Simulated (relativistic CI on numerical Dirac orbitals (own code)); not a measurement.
## Bh45+: sensitivity of the levels to the model

Base calculation: Dirac-Coulomb-Breit CI, orbitals from a KLI potential per configuration, model QED (radiative potential, 1s self-energy scaled to tabulated hydrogen-like ionisation energies), unscaled Slater integrals.

Configuration list (outside the closed core [Kr] 4d10): 4f14 5s2, 4f14 5s 5p, 4f14 5s 5d, 4f14 5s 5f, 4f14 5s 5g, 4f14 5p 5d, 4f13 5s2 5p, 4f14 5p2, 4f13 5p3, 4f14 5d2, 4f13 5p 5d2, 4f14 5f2, 4f13 5p 5f2, 4f14 5p 5f, 4f13 5p2 5f. Double excitations out of closed p, d and f shells are left out; levels of such configurations are missing from the list, as are those of other unlisted configurations, and high levels can miss mixing partners.

Variants: (1) QED terms removed. Shifts of the energy above 4f14 5s2 1S_0, in eV, for the lowest level and the first level of each name with at least 55 % of one term (blank where a level changes its place among those of its configuration and J or its character, or is not in the variant):

```
           Level     Base    Δ(1)
   4f14 5s2 1S_0    0.000   0.000
4f14 5s 5p 3P°_0   91.026  +1.514
4f14 5s 5p 3P°_1   98.296  +1.515
   4f14 5p2 3P_0  205.394  +3.035
4f14 5s 5p 3P°_2  294.690  +1.540
4f14 5s 5p 1P°_1  308.053  +1.543
   4f14 5p2 3P_1  402.114  +3.070
   4f14 5p2 1D_2  403.586  +3.039
4f13 5s2 5p 3D_3  424.364  -0.624
4f13 5s2 5p 3G_3  453.011  -0.718
 4f14 5s 5d 3D_1  454.162  +1.983
 4f14 5s 5d 3D_2  458.136  +1.797
 4f14 5s 5d 3D_3  489.812  +1.916
 4f14 5s 5d 1D_2  496.127  +1.940
4f14 5p 5d 3F°_2  550.798  +3.511
   4f14 5p2 3P_2  606.783  +3.091
   4f14 5p2 1S_0  613.848  +3.097
4f13 5s2 5p 3G_5  628.014  -0.590
4f13 5s2 5p 3F_4  632.131  -0.590
4f13 5s2 5p 3D_1  655.154  -0.684
4f14 5s 5f 3F°_2  679.685  +2.005
4f14 5s 5f 3F°_3  680.107  +2.017
```

At this charge energies of transitions that change n are usually good to better than 1 %, and those within a shell (Δn = 0) to a few per cent.

Ionisation energy from the two ground configurations alone: base 2077.1 eV; QED terms removed 2079.01 eV.

LS names give the leading component of a level, which can be under half, so a name can repeat, a term be missing and a line seem to break the LS rules.

Time and hardware: of two timed runs behind this, the shorter needed 2.6 s of wall time and the longer 3.2 s, on one thread of Intel Xeon Platinum 8259CL (Skylake/Cascade Lake). The hosts were shared with other jobs.
